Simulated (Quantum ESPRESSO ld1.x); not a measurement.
Results of a calculation; reference values are marked as such.
Input (ld1.x (Quantum ESPRESSO 7.5)):

```
 &input
    zed=87.0,
    iswitch=1,
    rel=0,
    dft='SLA-VWN',
    config='[Ne] 3s2 3p4',
    prefix='ld1',
    max_out_wfc=37,
    file_charge='ld1.rho',
 /
```

It prints (banner and zero overlaps left out):

```
     Program LD1 v.7.5 starts

     --------------------------- All-electron run ----------------------------

     atomic number is 87.00
     dft =SLA-VWN   lsd =0 sic =0 latt =0  beta=0.20 tr2=1.0E-14
     Exchange-correlation= SLA-VWN
                           (   1   2   0   0   0   0   0)
     mesh =2009 r(mesh) =  99.29467 a.u. xmin = -7.00 dx = 0.00800
     1 Ry =  13.60569312 eV

     n l     nl                  e(Ry)          e(Ha)          e(eV)
     1 0     1S 1( 2.00)     -7011.2719     -3505.6360    -95393.2140
     2 0     2S 1( 2.00)     -1549.6859      -774.8429    -21084.5502
     2 1     2P 1( 6.00)     -1516.3164      -758.1582    -20630.5351
     3 0     3S 1( 2.00)      -639.8224      -319.9112     -8705.2277
     3 1     3P 1( 4.00)      -626.9292      -313.4646     -8529.8068

     final scf error:  6.9E-15 reached in  13 iterations

     Etot =  -32735.523552 Ry,  -16367.761776 Ha, -445389.487675 eV

     Ekin =   32732.073462 Ry,   16366.036731 Ha,  445342.546803 eV
     Encl =  -67969.357196 Ry,  -33984.678598 Ha, -924770.215780 eV
     Eh   =    2839.916916 Ry,    1419.958458 Ha,   38639.038052 eV
     Exc  =    -338.156734 Ry,    -169.078367 Ha,   -4600.856750 eV
```

Run on one thread of a shared host, so times are rough (Intel(R) Xeon(R) Processor @ 2.60GHz): 0.48 s of CPU time, 1.6 s wall, 13 iterations on 2009 mesh points.
